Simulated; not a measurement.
Results of a calculation; reference values are marked as such.
Ds, 110 electrons, occupied as [Hg] 5f14 6p5 6d9 7s1 7p1 (a chosen configuration; the ground configuration is not known).

Code: a radial shooting solver on a logarithmic mesh with Libxc functionals. Model: scalar-relativistic Kohn-Sham, BLYP, spin-polarised, spherical densities, point nucleus; open shells are filled with parallel spins first (spin-orbit coupling, left out, can overturn this in heavy ions).

Energy parts (eV):
total: -1219109.99
kinetic: 1614926.40
electron-nucleus: -3251540.75
Hartree: 435528.54
exchange-correlation: -18024.19

Orbitals (lengths in bohr, moments of r in powers of bohr; r(max) is where P^2 peaks; r(90%) holds 90 % of the orbital's charge):
orbital,occ.,eigenvalue (eV),r(max),<r>,r(90%),<1/r>
1s up,1,-184254.2,0.005465,0.01007,0.0192,182.8
1s down,1,-184254.0,0.005465,0.01007,0.0192,182.8
2s up,1,-37185.15,0.03530,0.04236,0.0670,42.98
2s down,1,-37185.06,0.03530,0.04236,0.0670,42.98
2p up,3,-28090.58,0.03265,0.04256,0.0700,30.60
2p down,3,-28090.47,0.03265,0.04256,0.0700,30.60
3s up,1,-9907.263,0.1021,0.1106,0.163,15.30
3s down,1,-9907.190,0.1021,0.1106,0.163,15.30
3p up,3,-7479.848,0.1106,0.1202,0.180,11.96
3p down,3,-7479.775,0.1106,0.1202,0.180,11.96
3d up,5,-5990.961,0.09151,0.1107,0.171,10.80
3d down,5,-5990.878,0.09151,0.1107,0.171,10.80
4s up,1,-2798.228,0.2265,0.2361,0.338,6.673
4s down,1,-2798.110,0.2265,0.2361,0.338,6.673
4p up,3,-2014.514,0.2531,0.2647,0.381,5.423
4p down,3,-2014.396,0.2531,0.2647,0.381,5.423
4d up,5,-1447.758,0.2558,0.2734,0.402,4.857
4d down,5,-1447.629,0.2558,0.2734,0.402,4.857
4f up,7,-913.3549,0.2160,0.2601,0.396,4.502
4f down,7,-913.2322,0.2160,0.2601,0.396,4.502
5s up,1,-711.8879,0.4528,0.4680,0.658,3.145
5s down,1,-711.6404,0.4528,0.4680,0.658,3.145
5p up,3,-453.2803,0.5186,0.5419,0.767,2.567
5p down,3,-453.0548,0.5187,0.5418,0.767,2.567
5d up,5,-249.0199,0.5715,0.6137,0.885,2.186
5d down,5,-248.7461,0.5715,0.6134,0.884,2.187
6s up,1,-125.6773,0.9065,0.9683,1.36,1.409
6s down,1,-124.6950,0.9053,0.9665,1.36,1.412
5f up,7,-61.8523,0.6396,0.7508,1.14,1.731
5f down,7,-61.3496,0.6391,0.7486,1.13,1.735
6p up,3,-58.3619,1.106,1.220,1.74,1.075
6p down,2,-57.0446,1.104,1.218,1.74,1.078
7s up,1,-10.9973,2.140,2.497,3.65,0.5097
6d up,5,-9.8974,1.462,1.819,2.77,0.7122
7s down,0,-9.8109,2.147,2.531,3.72,0.5033
6d down,4,-8.5149,1.462,1.833,2.81,0.7086
7p up,1,-2.2516,3.306,4.229,6.52,0.2974

The highest occupied level is 7p up at -2.252 eV. The configuration is held as typed, so some empty levels lie below it. Spin moment in Bohr magnetons: 4. Summed over all electrons, <r^2> = 92.23 bohr^2, which gives a Langevin (diamagnetic) susceptibility term of -73 x 10^-6 cm^3/mol. The density falls to 0.001 e/bohr^3 at r = 4.73 bohr.

Timing: the calculation behind this took 0.33 s of wall time on one thread (processor not recorded).
